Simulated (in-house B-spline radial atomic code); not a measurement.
Settings and results of a run for the californium ion Cf⁶⁺. Computed with a B-spline radial code for spherical atoms: scalar-relativistic (X2C) B3LYP, spin-polarised, spherical fractional occupations, Fermi nucleus of rms radius 5.84348 fm.

Command:
```bash
python run_scf.py task.json out
```
Settings (nuclear radius in fm, mass in u):
```
Z                98
configuration    [Rn] 5f6
hamiltonian      x2c
method           b3lyp
spin_polarised   True
nucleus          fermi
rms_radius       5.84348
atomic_mass      251.07959
speed_of_light   137.035999084
```

Output (hartree, bohr):
```
 radial grid: 68 intervals, B-splines of order 8, outer radius 28.6567 bohr

 iter        energy (Eh)    residual
    1      -32925.187213    1.85e+00
    2      -32940.860444    6.58e-01
    3      -32948.180246    1.73e-01
    4      -32948.614781    5.93e-02
    5      -32948.652865    1.81e-02
    6      -32948.659169    3.99e-03
    7      -32948.659426    1.19e-03
    8      -32948.659461    8.47e-05
    9      -32948.659461    4.87e-06
   10      -32948.659461    1.88e-07

 total energy                    -32948.65946
 kinetic                           41891.1828
 electron-nucleus                 -86231.1118
 Hartree                           11936.6135
 exact exchange                     -107.1414
 exchange-correlation               -438.2026

 orbital      occ     eigenvalue          <r>       <r^2>       <1/r>       r_max
 1s up      1.000     -4965.1552    0.0114143 0.000190906     162.922    0.006099
 1s down    1.000     -4965.1554    0.0114143 0.000190906     162.922    0.006099
 2s up      1.000      -955.0939    0.0508833  0.00314578     39.4106     0.04345
 2s down    1.000      -955.0925     0.050883  0.00314574     39.4108     0.04345
 2p up      3.000      -783.4252    0.0483977  0.00289352     27.0292     0.03708
 2p down    3.000      -783.4237    0.0483973  0.00289347     27.0293     0.03707
 3s up      1.000      -249.1271     0.133552    0.020588     13.7236      0.1244
 3s down    1.000      -249.0858     0.133542   0.0205853     13.7251      0.1244
 3p up      3.000      -201.8546     0.138617   0.0224295     10.5083      0.1279
 3p down    3.000      -201.8097     0.138606   0.0224262     10.5094      0.1279
 3d up      5.000      -161.2997     0.127746    0.019077      9.3751      0.1053
 3d down    5.000      -161.2591     0.127729   0.0190721     9.37625      0.1053
 4s up      1.000       -68.4949     0.288706   0.0942667     5.74459      0.2763
 4s down    1.000       -68.4691     0.288738   0.0942814     5.74285      0.2764
 4p up      3.000       -52.9418     0.312004    0.110719     4.64012      0.2966
 4p down    3.000       -52.9195     0.311998    0.110701      4.6394      0.2967
 4d up      5.000       -37.6338     0.324531    0.121194     4.09997      0.3007
 4d down    5.000       -37.6085     0.324454    0.121108     4.09994      0.3007
 5s up      1.000       -18.2485     0.590396    0.389671     2.54341      0.5653
 5s down    1.000       -18.1174     0.588692    0.387464     2.55421      0.5642
 5p up      3.000       -13.2353     0.662506    0.492401     2.09291      0.6273
 5p down    3.000       -13.0665     0.660379    0.489378     2.10218      0.6257
 4f up      7.000       -22.4561     0.315644    0.115869      3.7415      0.2577
 4f down    7.000       -22.4086     0.315654    0.115833     3.74051      0.2579
 5d up      5.000        -8.0171     0.765414    0.663601     1.74162      0.7028
 5d down    5.000        -7.8025     0.763472    0.660745     1.74826      0.7005
 6s up      1.000        -5.0462      1.23501     1.69621     1.11425       1.159
 6s down    1.000        -4.9094      1.24673     1.72846     1.09902       1.165
 6p up      3.000        -3.6517      1.45779     2.36695    0.900347       1.351
 6p down    3.000        -3.5531      1.47792     2.43169    0.883431       1.363
 5f up      6.000        -3.2274      1.00911     1.18864     1.28349      0.8416
```


Caution: exact exchange at fractional occupations of open shells leaves self-interaction of up to several eV.

One-electron X2C: radii and densities carry no picture-change correction, so inner-shell <1/r> comes out high (for 1s by about 2 % at Z = 33, 5 % at 54, 10 % at 75, 30 % at 118) and <r> low.

Timing: the run behind this took 0.41 s of wall time on one thread (processor not recorded).
